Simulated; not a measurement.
All-electron atom: Am2+ in [Xe] 4f14 5d10 5f7 6s1.5 6p6 6f0.5 (fractional occupations, a model configuration). All-electron calculation, Dirac Kohn-Sham, exchange-only PBE, spin-unpolarised, spherical densities, finite nucleus; open shells fill j = l - 1/2 first; Fermi nuclear charge, rms radius 5.9048 fm. Program: a radial shooting solver on a logarithmic mesh with Libxc functionals.

Normalised radial functions P(r) = r R(r) (large component), r in bohr:

```
   r/bohr * 6f5/2 (the largest magnitude, 0.415, reaches the edge; | marks zero)
 0.001039                             *
 0.001453                             *
 0.002034                             *
 0.002846                             *
 0.003983                             *
 0.005573                             *
 0.007799                             *
  0.01091                             *
  0.01527                             *
  0.02137                             *
   0.0299                             *
  0.04185                             *
  0.05856                             |*
  0.08194                             |*
   0.1156                             |  *
   0.1617                             |   *
   0.2263                             |    *
   0.3167                             |  *
   0.4432                            *|
   0.6202                      *      |
   0.8678                    *        |
    1.214                      *      |
    1.699                            *|
    2.378                             |      *
    3.327                             |                *
    4.656                             |                         *
    6.516                             |                          *
    9.118                             |                 *
    12.76                             |     *
    17.85                             |*
```

6f5/2: eigenvalue -5.171 eV, 2 radial nodes at r = 0.404, 1.80 bohr, <r> = 6.51 bohr, 90 % of the charge inside 9.60 bohr.

Run time: the run behind this needed 0.3 s (wall time) on one thread (processor not recorded).
